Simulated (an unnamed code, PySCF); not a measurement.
Gas-phase reaction R1 + R2 → P1, each structure at its B3LYP-D3(BJ)/def2-TZVP stationary point, reached from a drawn start (curvature not checked).
R1, H2O (SMILES O) (charge 0, multiplicity 1, Z-matrix in Å and degrees):
```
O
H 1 0.9627
H 1 0.9627 2 105.24
```
P1, GeH8O2Sn (SMILES O.[GeH3][O][SnH3]) (charge 0, multiplicity 1):
```xyz
12

O     -0.387    -0.010    -0.041
Ge    -1.801     0.170     1.033
H     -1.492    -0.471     2.401
H     -2.957    -0.557     0.329
H     -2.113     1.669     1.213
Sn     1.484     0.632     0.253
H      1.337     1.737     1.562
H      1.941     1.425    -1.183
H      2.431    -0.717     0.674
O      0.818    -1.516    -1.968
H      0.090    -1.173    -1.418
H      0.649    -1.190    -2.857
```
R2: GeH6OSn (SMILES [GeH3][O][SnH3]), charge 0, multiplicity 1.

P less R. No zero-point or thermal terms; no spin–orbit coupling. One arrangement of each flexible species, with no search for the lowest. No counterpoise correction.

Frozen-core correlation throughout. In cc and def2 sets filled d and f shells under p-block atoms count as core.

Programs: unnamed code (Gaussian basis) for Hartree–Fock, density functionals and correlated methods; PySCF for the D3/D4 terms. Each number belongs to the level named beside it. Elements past Kr take the def2 small-core potentials, without spin–orbit coupling.

```json
[
 {"level": "HF/def2-SVPD", "reaction energy (kcal/mol)": "-4.42"},
 {"level": "HF/def2-QZVPPD", "reaction energy (kcal/mol)": "-2.70"},
 {"level": "r2SCAN-D3(BJ)/def2-TZVPPD", "reaction energy (kcal/mol)": "-7.58"},
 {"level": "PBE0-D4/def2-TZVPPD", "reaction energy (kcal/mol)": "-7.09"},
 {"level": "BHLYP/def2-TZVPPD", "reaction energy (kcal/mol)": "-5.50"},
 {"level": "BHLYP-D4/def2-TZVPPD", "reaction energy (kcal/mol)": "-7.21"},
 {"level": "B2PLYP/def2-TZVPPD", "reaction energy (kcal/mol)": "…"},
 {"level": "B2PLYP-D4/def2-TZVPPD", "reaction energy (kcal/mol)": "…"},
 {"level": "SCS-MP2/def2-SVPD", "reaction energy (kcal/mol)": "…"}
]
```

### Question
What belongs in the gaps?

### Answer

- B2PLYP/def2-TZVPPD, reaction energy (kcal/mol): -5.86
- B2PLYP-D4/def2-TZVPPD, reaction energy (kcal/mol): -6.84
- SCS-MP2/def2-SVPD, reaction energy (kcal/mol): -8.21

The unnamed code is a first-principles code.
